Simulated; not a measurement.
Values are calculated unless marked as measured or tabulated.
Question: Species: Pa42+. Configuration: [Kr] 4d10 4f3. Level of theory: non-relativistic Kohn-Sham, LDA (Slater exchange, Perdew-Wang correlation), spin-unpolarised, spherical densities, point nucleus; relativity is left out, which matters for an element this heavy (a radial shooting solver on a logarithmic mesh with Libxc functionals). Some entries of the table are withheld. Estimate them.

orbital,occ.,eigenvalue (Ry),<r^2> (bohr^2),<1/r> (bohr^-1)
1s,2,(1),0.0003692,90.40
2s,2,-1376.752,0.005674,21.42
2p,6,-1335.927,0.004166,21.47
3s,2,-439.4527,0.03374,8.493
3p,6,(2),0.03076,8.455
3d,10,-383.2997,0.02327,8.388
4s,2,-190.8033,0.1360,4.108
4p,6,-181.7789,0.1341,4.053
4d,10,-165.2972,0.1272,3.945
4f,3,-143.9161,0.1063,3.771

Answer: 
(1) 1s eigenvalue (Ry): -7341.602
(2) 3p eigenvalue (Ry): -419.8509

Timing: the calculation behind this took 0.08 s on one thread (processor not recorded).
